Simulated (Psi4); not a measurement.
FK, charge -1, doublet, at the geometry of the source list (a state made from the parent by changing its charge; the spin is typed, not shown lowest) (a gas-phase anion, which may not be bound at this level); Psi4 with R2SCAN/def2-SVP.

This input is right and runs as meant.

The Psi4 input:
```
memory 2 GB

molecule mol {
-1 2
K    -0.539800   -0.445200   -0.729200
F     0.539800    0.445200    0.729200
}

set {
  basis def2-svp
  reference uks
}

energy('r2scan')
print_variables()
```

It converges to -699.56313 Eh.

Edit:
```diff
 -1 2
-K    -0.539800   -0.445200   -0.729200
-F     0.539800    0.445200    0.729200
+K    -0.53980000   -0.44520000   -0.72920000
+Ff     0.53980000    0.44520000    0.72920000
 }
```

What does the program do after this edit?

The element symbol of atom 2 was typed as Ff. The program stops before any SCF cycle: `qcelemental.exceptions.NotAnElementError: Ff`.

Edit:
```diff
-}
```

What happens when this is run?

The molecule block isn't closed. The program stops before any SCF cycle: `SyntaxError: '{' was never closed`.

Edit:
```diff
+units bohr
 }
```

What happens when this is run?

Units bohr was typed over coordinates in ångström. The run ends without an error, but with the wrong result: -698.13212 Eh against -699.56313 Eh for the correct input (898.0 kcal/mol). Signs: nuclear repulsion 84.60 Eh in place of 44.77 Eh; <S^2> 0.77 in place of 0.75.

Edit:
```diff
 -1 2
-K    -0.539800   -0.445200   -0.729200
-F     0.539800    0.445200    0.729200
+K    -0.53980000   -0.44520000   -0.72920000
+F     0.53980000    0.44520000    0.72920000
+F     0.53980000    0.44520000    0.72920000
 }
```

Predict the outcome of the edited job.

The line of atom 2 was pasted twice. The program stops before any SCF cycle: `qcelemental.exceptions.ValidationError: Following atoms are too close: [(1, np.int64(2), np.float64(0.0))]`.
